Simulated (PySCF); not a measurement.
Mean harmonic wavenumber (cm⁻¹) of eight silicon and germanium compounds: PBE-D3(BJ) beside PBE0-D3(BJ), computed with PySCF for isolated molecules in the bases named; differences from unrounded values. The eight are the first of their class met in an unordered collection, after screening for sound electronic states; none was chosen by its value. Each level has its own optimised geometry.

```
molecule                                               basis  PBE0-D3(BJ)  PBE-D3(BJ)  difference
--------------------------------------------------  --------  -----------  ----------  ----------
CH8FNOSi2, SMILES C[Si@@H](O)[Si@H](N)F             def2-SVP         1200        1173         -27
CH9FOSi3, SMILES C[SiH2]O[Si@H](F)[SiH3]            def2-SVP         1080        1046         -35
CH10N2Si3, SMILES N[Si@@]1([SiH3])NC[SiH2]1         def2-SVP         1175        1136         -40
CH7FOSi2, SMILES F[Si@H](O)C[SiH3]                  def2-SVP         1149        1111         -37
GeH6O2Si, SMILES [SiH3][O][GeH2][OH]                def2-SVP         1091        1050         -41
CH8OSi2, SMILES C[SiH2]O[SiH3]                      def2-SVP         1226        1186         -39
C2H7FOSi, SMILES [Si@H](F)(C)CO                     def2-SVP         1324        1278         -46
3-ethenylsiletane (C₅H₁₀Si), SMILES C1[SiH2]CC1C=C  def2-SVP         1381        1336         -45
```

PBE-D3(BJ) lies below PBE0-D3(BJ) in 8 and above it in 0 of the eight; the mean signed difference is -39 and the largest -46 cm⁻¹.
